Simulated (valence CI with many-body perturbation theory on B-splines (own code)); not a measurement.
Questions on Bk⁸³⁺

Level of theory: configuration interaction combined with many-body perturbation theory (CI+MBPT): four valence electrons over a frozen Dirac-Fock core [Ne], a basis of 9 s, 9 p, 8 d, 6 f, 3 g, 1 h functions for each j, with the one-electron correlation potential Σ1 (screened to all orders), the two-electron term Σ2, the three-electron term Σ3, Breit, model QED; selected single and double excitations, second order for the rest, scaled by the run's own slope (own B-spline code, finite nucleus).

The last digits are not significant, and no measured levels were compared; by estimate large intervals hold to a few tenths of a per cent, small ones and those within an open d or f shell to about a per cent.

Levels are named by their leading jj configuration (3d3/2^4 stands for four electrons in 3d with j = 3/2), which in mixed levels can hold well under half, so a name can repeat and another be missing.

Rates and lifetimes use the calculated energies. Strong lines usually hold to 10 to 20 %, long lifetimes can be off by a factor of two.

(1) What is the ground level?

(2) How well does LS coupling describe the low levels?

(3) What is the ionisation energy?

(4) Name the longest-lived excited levels whose lifetime is computed, and their main decay.

(5) What are the static dipole polarisabilities of the lowest levels?

Answers

(1) (3s^2 3p1/2^2) J=0, composition 67 % 3s²3p² ³P + 32 % 3s²3p² ¹S.

(2) Among the lowest 20 levels the leading LS term, summed over configurations, holds 58 % on average. For single configurations the figures are 54 % in LS and 91 % in jj coupling. Terms mix most in the J = 2 level at 166.64 Ry, where the leading one holds 26 %.

(3) 13093 eV; NIST lists 13090 ± 190 eV (theoretical).

(4) (3s^2 3p1/2 3p3/2) J=2 at 100.47 Ry lives 1.08 ns, mostly by E2 to (3s^2 3p1/2^2) J=0.

(5) (3s^2 3p1/2^2) J=0 0.000422 bohr³, of which the core gives 1.24e-05.

Cost: the calculation behind this took 31 s (wall time) on one thread of Arm Neoverse V1. The host was shared with other jobs.
